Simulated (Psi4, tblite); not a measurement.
Approach curve of the dimer Cl2CrO2 ··· H3N (SMILES [O]=[Cr](=[O])([Cl])[Cl] and N), singlet. Monomers: optimised at B3LYP-D3(BJ) (def2-TZVP), held rigid. Orientation: lowest of the rigid-body minima from ten starts at GFN2-xTB. Only R, the distance of the centres of mass, is varied, so the lowest point isn't the relaxed dimer.

Methods: GFN2-xTB (tblite); wB97X-D/def2-TZVP, counterpoise-corrected (Psi4).

Interaction energies in kJ/mol; the last columns give the difference from wB97X-D:

```csv
R / Å,GFN2-xTB,wB97X-D/def2-TZVP,GFN2-xTB − wB97X-D/def2-TZVP
2.33,-28.50,59.75,-88.25
2.54,-48.11,26.39,-74.50
2.76,-53.72,6.07,-59.79
2.94,-51.24,-3.38,-47.86
3.14,-44.88,-8.73,-36.15
3.50,-31.35,-10.52,-20.83
3.74,-23.57,-9.21,-14.36
4.23,-12.66,-5.56,-7.10
4.97,-5.28,-2.37,-2.90
5.98,-2.33,-0.81,-1.52
7.24,-1.35,-0.28,-1.07
```

GFN2-xTB is furthest from wB97X-D/def2-TZVP at 2.33 (-88.25 kJ/mol, below); its mean absolute difference over the points is 32.21 kJ/mol.
